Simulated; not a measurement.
Reactions of H7NO2Si2, SMILES `N[SiH](O)[SiH2]O`.

Program: an electronic-structure code. Geometries: PBE0-D4/def2-TZVP. ΔE: electronic, gas phase. CBS: MP2 limit from def2 TZ/QZ plus the TZ coupled-cluster correction, frozen cores. This one scheme is used for every species. Double bonds are as drawn, so ΔE can hold a change between cis and trans. Functionals use def2-TZVPP. def2 core potentials past Kr. For Ge, Sn outer-core shells are correlated without core-valence functions, which leaves a few kJ/mol of doubt a bond. Scalar relativity is left out up to krypton. Each species was taken in one conformer, which may not be the lowest.

| reaction | ωB97M-V (kJ/mol) | CCSD(T)/CBS(def2) (kJ/mol) |
| --- | --- | --- |
| `N[SiH](O)[SiH2]O` + SiH₄ → `N[SiH](O)[SiH2][SiH3]` + H₂O | 79 | 70 |
| `N[SiH](O)[SiH2]O` + `N[SiH2][O][SnH3]` → `O[SiH2][O][SnH3]` + `N[SiH2][SiH](N)O` | -3 | -4 |
| `N[SiH](O)[SiH2]O` + `[SH][GeH2][Cl]` → `N[SiH](O)Cl` + `O[SiH2][GeH2][SH]` | -62 | -64 |
| `N[SiH](O)[SiH2]O` + H–F → `N[SiH](F)[SiH2]O` + H₂O | -43 | -42 |
| `N[SiH](O)[SiH2]O` + H₂O → `O[SiH2][SiH](O)O` + NH₃ | -42 | -40 |
| `N[SiH](O)[SiH2]O` + `C/C=C(\N)O` → `C[SiH](N)[SiH2]O` + `N/C(O)=C\O` | 148 | 154 |
| `N[SiH](O)[SiH2]O` + HCl → `O[SiH2][SiH](O)Cl` + NH₃ | -43 | -43 |
| `N[SiH](O)[SiH2]O` + `[NH2][GeH3]` → `[NH2][GeH2][SiH](N)O` + `O[SiH3]` | -19 | -20 |
| `N[SiH](O)[SiH2]O` → `O[SiH3]` + `N[Si]O` | 110 | 120 |
| `N[SiH](O)[SiH2]O` → `N[SiH2][SiH](O)O` | -2 | -2 |

Largest T1 diagnostic: 0.014, for `N[Si]O`.

Wall-clock times of runs on species here (2 to 14 atoms): PBE0-D4/def2-TZVPP single point (24 runs), 0.15 to 4.7 s each on 2 to 4 threads, plus one NVIDIA H100 GPU for 2 of the runs; CCSD(T)/def2-TZVPP single point (24 runs), 0.25 s to 6.7 min each on 2 to 4 threads, plus one NVIDIA H100 GPU for 2 of the runs. They ran on various AMD EPYC, Arm Neoverse and Intel Xeon processors (where recorded). Some hosts and some GPUs were shared with other jobs. The program was a development build.
